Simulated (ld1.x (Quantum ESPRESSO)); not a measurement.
Transferability test, TM potential for radon (Rn)

```
Element                 : radon (Rn)
Generator               : ld1.x (Quantum ESPRESSO) 7.5
Type                    : norm-conserving Troullier–Martins (Kleinman–Bylander form)
Functional              : PBE
Relativity              : scalar-relativistic
Frozen core             : [Xe] 4f14
Valence charge          : 18
Reference configuration : 5d10 6s2 6p6
Partial waves           : 6s (bound): rc 1.55 bohr; 6p (bound): rc 1.65 bohr; 5d (bound): rc 1.70 bohr
Local potential         : all-electron potential smoothed inside 1.40 bohr (lloc = -1)
Core correction         : Bessel-smoothed model core inside 1.45 bohr
```

Energies are relative to the spin-unpolarised reference configuration 5d10 6s2 6p6; without spin polarisation the order of configurations can differ from experiment.

```tsv
valence configuration	charge	ΔE all-electron (eV)	error AE − PS (meV)
5d10 6s2 6p5	+1	11.750	-9.7
5d10 6s2 6p4	+2	32.132	-32
5d10 6s1 6p6	+1	26.724	-29
5d10 6s2 6p5.5	+0.5	4.846	-3.3
5d9 6s2 6p6	+1	53.256	-396
```

Problem. What are ΔE and the potential's error for 5d10 6s2 6p2?

Solution. ΔE = 101.425 eV all-electron; the error (AE − PS) is -93 meV.

Problem. What are ΔE and the potential's error for 5d10 6s2 6p3?

Solution. ΔE = 61.837 eV all-electron; the error (AE − PS) is -64 meV.

Levels in the configuration 5d10 6s2 6p5.5:

| level | all-electron (eV) | pseudo (eV) |
| --- | --- | --- |
| 5d | -50.801 | -50.821 |
| 6s | -26.208 | -26.215 |
| 6p | -11.719 | -11.723 |

Note: ghost states, extra bound levels that the all-electron valence spectrum of the same l lacks: s at -173.8 eV, p at -44.2 eV. A true bound ghost makes a file unfit for plane-wave use.

The run behind this took 1.4 s of wall time on one thread (processor not recorded).
